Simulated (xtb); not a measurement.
H$_{4}$Al$_{2}$F$_{2}$O$_{4}$, the fluorine-bridged dimer Al$_{2}$(μ-F)$_{2}$(OH)$_{4}$, singlet, at a GFN2-xTB geometry (such geometries of metal compounds can be far from the true shape). This one is a saddle point at that level, with one imaginary mode of 64i cm$^{-1}$, not a minimum.

Here is a job for xtb.
```
$ xtb mol.xyz --gfn 2 --hess --json

# file mol.xyz
12

Al     1.35802016     0.01634405    -0.02034823
Al    -1.35802016    -0.01634405     0.02034823
F     -0.01434739     1.19837546     0.00502590
O      2.07830970     0.01884421     1.43971609
H      2.36678436     0.01854016     2.33571943
O      2.09992097     0.03132440    -1.47436273
H      2.17978210     0.03621964    -2.41360397
F      0.01434739    -1.19837546    -0.00502590
O     -2.09992097    -0.03132440     1.47436273
H     -2.17978210    -0.03621964     2.41360397
O     -2.07830970    -0.01884421    -1.43971609
H     -2.36678436    -0.01854016    -2.33571943
```

Question: What dipole moment does GFN2-xTB run with xtb 6.7.1 give?

Answer: 0.00 D, since this structure has an inversion centre.

Question: Give the partial charges in atom order at the level GFN2-xTB.

Answer: Al1 0.52, Al2 0.52, F3 -0.21, O4 -0.48, H5 0.32, O6 -0.48, H7 0.32, F8 -0.21, O9 -0.48, H10 0.32, O11 -0.48, H12 0.32
